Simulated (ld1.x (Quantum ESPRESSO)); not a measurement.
**plutonium (Pu): excitation energies, all-electron against TM**

* Element: Pu (Z = 94)
* Generator: ld1.x (Quantum ESPRESSO) 7.5
* Type: norm-conserving Troullier–Martins (Kleinman–Bylander form)
* Functional: BLYP
* Relativity: scalar-relativistic
* Frozen core: [Rn]
* Valence charge: 8
* Reference configuration: 5f6 6d0 7s1 7p1
* Partial waves: 7p (bound): rc 4.20 bohr; 6d (bound, empty): rc 2.75 bohr; 5f (bound): rc 1.85 bohr; 7s (bound): rc 2.85 bohr
* Local potential: the s channel
* Core correction: Bessel-smoothed model core inside 1.70 bohr

Energies are relative to the spin-unpolarised reference configuration 5f6 6d0 7s1 7p1; without spin polarisation the order of configurations can differ from experiment.

```tsv
valence configuration	charge	ΔE all-electron (eV)	error AE − PS (meV)
5f6 6d0 7s1 7p0	+1	3.246	-4.0
5f6 6d0 7s0 7p0	+2	15.079	-35
5f6 6d0 7s0 7p2	0	3.375	-12
5f6 6d0 7s1.5 7p0	+0.5	-0.554	-2.7
5f7 6d0 7s0 7p0	+1	5.550	-553
```

Task: What are ΔE and the potential's error for 5f6 6d0 7s2 7p0?

Result: ΔE = -3.049 eV all-electron; the error (AE − PS) is -3.7 meV.

Task: What are ΔE and the potential's error for 5f5 6d1 7s1 7p0?

Result: ΔE = 5.532 eV all-electron; the error (AE − PS) is -404 meV.

Run time: the calculation behind this took 2.7 s of wall time on one thread (processor not recorded).
